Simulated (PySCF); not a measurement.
Choosing a molecule for a target property.

All species are isolated and taken at one optimised geometry, non-relativistic unless stated; the electronic structure was computed with PySCF and density fitting.

The conformers computed, where there is a choice (atom-mapped SMILES and torsion angles):
- `[CH2:1]=[C:2][C:3]#[C:4][CH2:5][NH:6][CH:7]=[O:8]`: C4–C5–N6–C7 -123°, C5–N6–C7–O8 -4°
- `[H]/[N:7]=[CH:6]\[c:5]1[cH:4][cH:3][c:2]([CH2:1])[o:8]1`: C4–C5–C6–N7 0°
- `[CH2:1]=[C:2]([SH:3]=[O:4])[C:5](=[O:6])[CH:7][CH:8]=[O:9]`: C1–C2–S3–O4 7°, C1–C2–C5–O6 168°, C2–C5–C7–C8 -172°, C5–C7–C8–O9 179°
- `[NH:1][c:2]1[cH:3][cH:4][cH:5][c:6]([OH:7])[cH:8]1`: H–N1–C2–C3 0°, H–O7–C6–C5 180°

(1) Wanted: isotropic g value above 2.0033 (unrestricted B3LYP/pcH-1, mean-field spin–orbit) and smallest rotational constant below 1.2 GHz (GFN2-xTB), at GFN2-xTB geometries. Which candidate meets both?
A. `[NH]c1cccc(O)c1` [radical]
B. `C=C([SH]=O)C(=O)[CH]C=O` [radical]
C. `[H]/N=C\c1ccc([CH2])o1` [radical]
D. `[C](C#CCNC=O)=C` [radical]

## Answers

(1) B. Computed values:
```
                          species  isotropic g value  smallest rotational constant
        [C](C#CCNC=O)=C [radical]            2.00200                     0.687 GHz
 [H]/N=C\c1ccc([CH2])o1 [radical]            2.00312                     1.143 GHz
        [NH]c1cccc(O)c1 [radical]            2.00346                     1.275 GHz
C=C([SH]=O)C(=O)[CH]C=O [radical]            2.01065                     0.587 GHz
```

Cost: 4 timed runs behind this (inputs of 14 atoms) took 59 s to 2.5 min of wall time each, on one thread of Arm Neoverse V1 or Arm Neoverse V2. The hosts were shared with other jobs.
